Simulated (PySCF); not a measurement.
C₃H₆F₂Si, SMILES [SiH3]C1[C@H]([C@@H]1F)F. Atoms are numbered in the order given.

```xyz
12

F     -1.7346     1.6195    -0.4867
C     -0.8174     0.8408     0.1506
C     -0.9967    -0.6292     0.1055
F     -0.6690    -1.3597     1.2134
C      0.1227    -0.0007    -0.6874
Si     1.9243    -0.2210    -0.1894
H     -0.4459     1.2965     1.0757
H     -1.8625    -1.0365    -0.4271
H     -0.0715     0.0426    -1.7657
H      2.0861     0.0844     1.2589
H      2.3708    -1.6169    -0.4571
H      2.7636     0.7199    -0.9852
```
Charge 0, spin multiplicity 1.

The structure is a stationary point at B3LYP-D3(BJ)/def2-SVP. The structure was generated by enumeration; whether it is a known compound was not checked.

Calculation: PBE/def2-TZVP (PySCF).

ESP charges are fitted to the potential on shells at 1.4 to 2.0 van der Waals radii. Atomic charges (e):

```
atom  meta-Löwdin  Mulliken    IAO  ESP fit  Löwdin
----  -----------  --------  -----  -------  ------
F1          -0.28     -0.18    [?]    -0.19    0.16
C2           0.16      0.05   0.14     0.07   -0.32
C3           0.16      0.07   0.14    -0.04   -0.32
F4          -0.28     -0.18    [?]    -0.15    0.15
C5          -0.38     -0.18  -0.46    -0.20   -0.31
Si6          0.44      0.13    [?]     0.15    0.27
H7           0.13      0.11    [?]     0.14    0.14
H8           0.13      0.11    [?]     0.16    0.14
H9           0.15      0.13   0.18     0.16    0.16
H10         -0.07     -0.02  -0.10    -0.03   -0.02
H11         -0.07     -0.02  -0.10    -0.03   -0.03
H12         -0.08     -0.02  -0.10    -0.04   -0.03
```

Problem. Fill in the missing entries. (The exact figures need the calculation; the answer reports its results.)

Solution. 
- F1, IAO: -0.29
- F4, IAO: -0.29
- Si6, IAO: 0.57
- H7, IAO: 0.16
- H8, IAO: 0.16

Computed Mayer and Wiberg (Löwdin basis) orders of the bonds:
```json
[
 {"bond": "F1–C2", "Mayer": "1.08", "Wiberg": "1.71"},
 {"bond": "C2–C3", "Mayer": "0.96", "Wiberg": "1.24"},
 {"bond": "C3–F4", "Mayer": "1.08", "Wiberg": "1.69"},
 {"bond": "C2–C5", "Mayer": "0.93", "Wiberg": "1.20"},
 {"bond": "C3–C5", "Mayer": "0.93", "Wiberg": "1.22"},
 {"bond": "C5–Si6", "Mayer": "0.97", "Wiberg": "1.12"},
 {"bond": "C2–H7", "Mayer": "0.96", "Wiberg": "0.84"},
 {"bond": "C3–H8", "Mayer": "0.97", "Wiberg": "0.84"},
 {"bond": "C5–H9", "Mayer": "0.91", "Wiberg": "0.80"},
 {"bond": "Si6–H10", "Mayer": "0.94", "Wiberg": "0.95"},
 {"bond": "Si6–H11", "Mayer": "0.94", "Wiberg": "0.95"},
 {"bond": "Si6–H12", "Mayer": "0.95", "Wiberg": "0.95"}
]
```
